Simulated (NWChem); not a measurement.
|  | SMILES | formula | geometry optimised at |
|---|---|---|---|
| A | N1[Si@H](F)COC=1 | C2H4FNOSi | PBE0/def2-SVP |
| B | [OH][W](=[S])([Cl])=[S] | WHS2OCl | PBE0/def2-SVP |
| C | FB(Br)F | BBrF2 | PBE0/def2-SVP |
| D | [CH3][Ge][SiH3] | CH6GeSi, singlet | PBE-D3(BJ)/def2-SVP |

**Question.** Rank by dipole moment, lowest first, as NWChem gives it at PBE/def2-SVP; def2 core potentials past Kr. Flexible species stand in one conformer each, which need not be the lowest.

**Answer.** C (0.17 D), D (1.19 D), A (2.28 D), B (2.77 D)
